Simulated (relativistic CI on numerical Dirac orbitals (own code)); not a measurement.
**Radial parameters of Mt103+**

Calculated at this level of theory: Dirac-Coulomb-Breit CI, separate exchange-only KLI orbitals for each configuration, QED by a radiative potential, unscaled Slater integrals (own radial code, finite nucleus).

Slater integrals F^k, G^k are unscaled and averaged over j, outside the closed core 1s2; ζ comes from projecting the Hamiltonian with its Breit term on Σ l·s of the shell.

- 2s2 2p2: F^2(2p,2p) = 2.2098e+06, ζ(2p) = 5.2478e+07 cm⁻¹; <r>(2p) = 0.04024, <r^2>(2p) = 0.002038 (bohr units).
- 2s 2p3: F^2(2p,2p) = 2.2094e+06, G^1(2s,2p) = 2.5495e+06, ζ(2p) = 5.248e+07 cm⁻¹; <r>(2s) = 0.04139, <r^2>(2s) = 0.002101, <r>(2p) = 0.04025, <r^2>(2p) = 0.002039 (bohr units).
- 2p4: F^2(2p,2p) = 2.208e+06, ζ(2p) = 5.2483e+07 cm⁻¹; <r>(2p) = 0.04028, <r^2>(2p) = 0.002042 (bohr units).

Averages of the first 10 configurations, taken without configuration mixing, which lowers the lowest level and can move excited configurations by several eV; other configurations of the list can lie among them:

```
Configuration  Parity  States  Average energy above the lowest level (eV)
      2s2 2p2    even      15                                     12922.0
       2s 2p3     odd      40                                     19976.7
          2p4    even      15                                     27142.2
    2s2 2p 3s     odd      12                                     34673.0
    2s2 2p 3p    even      36                                     36762.6
    2s2 2p 3d     odd      60                                     38193.4
       2p3 3s     odd      40                                     48820.7
       2p3 3p    even     120                                     50882.0
    2s 2p2 3s    even      60                                     41691.2
       2p3 3d     odd     200                                     52316.9
```

The calculation behind this took 0.9 s on one thread (processor not recorded).
